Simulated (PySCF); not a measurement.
**H₃AlN (charge 1, multiplicity 1)**

Calculation: PBE0-D3(BJ)/def2-TZVP run with PySCF. In this run the bonds changed from the drawn structure [NH+][AlH2].

| Quantity | Value |
|---|---|
| HOMO | -13.94 eV |
| LUMO | -7.25 eV |
| HOMO–LUMO gap | 6.69 eV |
| total energy | -298.5652 Ha |
| cost | around 7 core-seconds (rough) |

Bonded distances (Å): N1–Al2 1.710, N1–H3 1.012, N1–H5 1.012, Al2–H4 1.548. Angles (°): Al2–N1–H3 125.0, Al2–N1–H5 124.9, H3–N1–H5 110.0, N1–Al2–H4 179.9.
Charge +1, spin multiplicity 1.
